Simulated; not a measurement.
Results of a calculation; reference values are marked as such.
Q: Valence configurations of Rn II. Code: a radial shooting solver on a logarithmic mesh with Libxc functionals. Model: Dirac Kohn-Sham, BLYP, spin-unpolarised, spherical densities, point nucleus; open shells are shared between the two j in proportion to 2j + 1. Order these by energy: [Xe] 4f14 5d9.5 6s2 6p5.5; [Xe] 4f14 5d9 6s2 6p6; [Hg] 6p5; [Xe] 4f14 5d10 6s1 6p6; [Xe] 4f14 5d10 6s1.5 6p5.5; [Xe] 4f13 5d10 6s2 6p6; [Xe] 4f13.5 5d10 6s2 6p5.5.

A: From the lowest, in eV above it: [Hg] 6p5 0.000; [Xe] 4f14 5d10 6s1.5 6p5.5 7.250; [Xe] 4f14 5d10 6s1 6p6 14.571; [Xe] 4f14 5d9.5 6s2 6p5.5 19.971; [Xe] 4f14 5d9 6s2 6p6 40.854; [Xe] 4f13.5 5d10 6s2 6p5.5 106.96; [Xe] 4f13 5d10 6s2 6p6 219.18. NIST lists [Hg] 6p5 as the ground configuration; this level of theory agrees among the configurations tried. The energies are those of spherical spin-averaged densities, not of single terms.

Cost: 7 timed runs behind this took 0.17 to 0.18 s of wall time each (median 0.17 s), on one thread (processor not recorded).
